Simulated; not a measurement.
Values are calculated unless marked as measured or tabulated.
Isoelectronic series with 5 electrons, each ion in its NIST ground configuration. Level of theory: Dirac Kohn-Sham, BLYP, spin-unpolarised, spherical densities, point nucleus; open shells fill j = l - 1/2 first (a radial shooting solver on a logarithmic mesh with Libxc functionals). Total energies (hartree) and mean radii <r> (bohr) (* marks an orbital that is empty in some or all of the ions):

ion     configuration  E (hartree)  3s1/2*   2p3/2*    2p1/2    2s1/2    1s1/2
Er63+    [He] 2s2 2p1   -6662.1704  0.1952  0.07455  0.06793  0.08233  0.02030
Os71+    [He] 2s2 2p1   -8518.0931  0.1703  0.06605  0.05853  0.07144  0.01767
Po79+    [He] 2s2 2p1  -10687.5378  0.1497  0.05918  0.05070  0.06239  0.01548
U87+     [He] 2s2 2p1  -13225.8794  0.1324  0.05349  0.04398  0.05467  0.01359
Fm95+    [He] 2s2 2p1  -16215.0994  0.1173  0.04870  0.03805  0.04788  0.01193
Hs103+   [He] 2s2 2p1  -19785.0456  0.1038  0.04460  0.03266  0.04177  0.01041

Cost: 6 timed runs behind this took 0.03 s of wall time each, on one thread (processor not recorded).
